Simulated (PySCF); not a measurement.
**Po: excitation energy**

Po [Xe] 4f14 5d10 6s2 6p4 (3P) → Po [Xe] 4f14 5d10 6s1 6p5 (3P), as a difference of total energies. All numbers are calculated (PySCF 2.14, scalar relativity by spin-free X2C-1e, in x2c-QZVPPall). Correlated levels: valence: [Xe] 4f14 5d10 frozen; valence and next inner shell: [Kr] 4d10 4f14 frozen. The calculations carry no spin-orbit coupling.

```tsv
method	excitation energy (eV)
UHF	11.893
LDA	11.365
PBE	11.267
PBE0	11.467
r2SCAN	11.426
ROHF	11.997
MP2 (valence)	11.148
SCS-MP2 (valence)	11.038
MP2 (valence and next inner shell)	11.267
SCS-MP2 (valence and next inner shell)	11.118
```

How much does correlation contribute at MP2 (valence and next inner shell)?

11.267 − (11.893) = -0.626 eV, measured against UHF.

Spin-orbit coupling is strong in these open shells (close to jj coupling). The scalar numbers leave it out and a first-order estimate fails, so it can dominate the gap to the real levels.

The upper state lies above the first ionisation limit, where it may autoionise and the basis confines it.
